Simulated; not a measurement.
C11H23HfN3⁻, that is HfCp(NMe2)3 with one electron more. The state is a doublet with charge -1. Geometry PBE-D4/def2-SVP, that of the neutral singlet; atoms count from 1.

```
atom    x (Å)    y (Å)    z (Å)
 Hf1  -0.0518   0.2297   0.1815
  C2  -0.7781   2.5993   0.8079
  C3   0.5615   2.4873   1.2846
  C4   0.5693   1.5394   2.3487
  C5  -0.7669   1.0691   2.5354
  C6  -1.6001   1.7258   1.5853
  H7  -1.1267   3.2514  -0.0042
  H8   1.4331   3.0324   0.9012
  H9   1.4518   1.2366   2.9269
 H10  -1.0940   0.3322   3.2802
 H11  -2.6834   1.5940   1.4706
 N12   0.4445  -1.5882   1.0551
 C13   0.1977  -2.7903   0.2692
 C14   0.9952  -1.9289   2.3504
 H15   1.1409  -3.3601   0.0761
 H16  -0.2497  -2.5367  -0.7134
 H17  -0.5006  -3.4939   0.7885
 H18   1.1948  -1.0278   2.9602
 H19   0.3089  -2.5911   2.9368
 H20   1.9615  -2.4844   2.2560
 N21   1.4904   0.5606  -1.1560
 C22   1.5556   1.7789  -1.9372
 C23   2.6582  -0.2766  -1.3480
 H24   2.4408   2.4131  -1.6750
 H25   0.6470   2.4024  -1.7923
 H26   1.6264   1.5673  -3.0333
 H27   2.5752  -1.2065  -0.7512
 H28   2.7878  -0.5675  -2.4202
 H29   3.6040   0.2389  -1.0426
 N30  -1.6087  -0.2674  -1.0959
 C31  -2.8581  -0.7427  -0.5366
 C32  -1.6585  -0.1542  -2.5387
 H33  -3.7168  -0.0506  -0.7341
 H34  -2.7828  -0.8690   0.5658
 H35  -3.1477  -1.7402  -0.9532
 H36  -0.6816   0.1831  -2.9384
 H37  -1.8993  -1.1344  -3.0238
 H38  -2.4395   0.5690  -2.8864
```

In the def2 sets Hf takes a core potential; there is no spin–orbit coupling. Single mean-field runs in def2-TZVP are fitted with def2-universal-jkfit. The highest occupied level of the charge -1 doublet lies above zero (up to 2.40 eV). By energy differences it is unbound by 1.07 eV (vertical, to the charge 0 singlet, at PBE0-D4/def2-TZVP) and held by the finite basis.

(1) Estimate the Mulliken populations of the heavy atoms from the PBE0/def2-TZVP orbitals of the program.

(2) Where does the spin sit?

(3) And the Mayer bond orders between bonded heavy atoms (over 0.3)?

Answers

(1) 
```tsv
atom	charge (e)	spin (α − β)	d electrons
Hf1	0.67	0.69	2.19
C2	-0.27	0.19	–
C3	-0.18	0.01	–
C4	-0.19	-0.03	–
C5	-0.17	0.03	–
C6	-0.24	0.12	–
N12	-0.36	0.00	–
C13	-0.23	-0.04	–
C14	-0.25	0.00	–
N21	-0.35	0.00	–
C22	-0.22	-0.06	–
C23	-0.26	-0.02	–
N30	-0.33	-0.01	–
C31	-0.24	-0.02	–
C32	-0.24	-0.02	–
```
Mulliken values and Mayer orders depend strongly on the basis.

(2) Summed by element: Hf 0.69, C 0.16, H 0.16, N -0.01, of 1 unpaired in all. Largest on single atoms: Hf1 0.69, C2 0.19, C6 0.12.

(3) Hf1–C2 0.37 (2.56 Å); Hf1–C6 0.37 (2.57 Å); Hf1–N12 1.03 (2.08 Å); Hf1–N21 1.00 (2.07 Å); Hf1–N30 1.06 (2.07 Å); C2–C3 1.22 (1.43 Å); C2–C6 1.20 (1.43 Å); C3–C4 1.36 (1.43 Å); C4–C5 1.27 (1.43 Å); C5–C6 1.23 (1.42 Å); N12–C13 0.98 (1.46 Å); N12–C14 1.00 (1.45 Å); N21–C22 1.00 (1.45 Å); N21–C23 1.03 (1.45 Å); N30–C31 1.00 (1.45 Å); N30–C32 1.00 (1.45 Å).
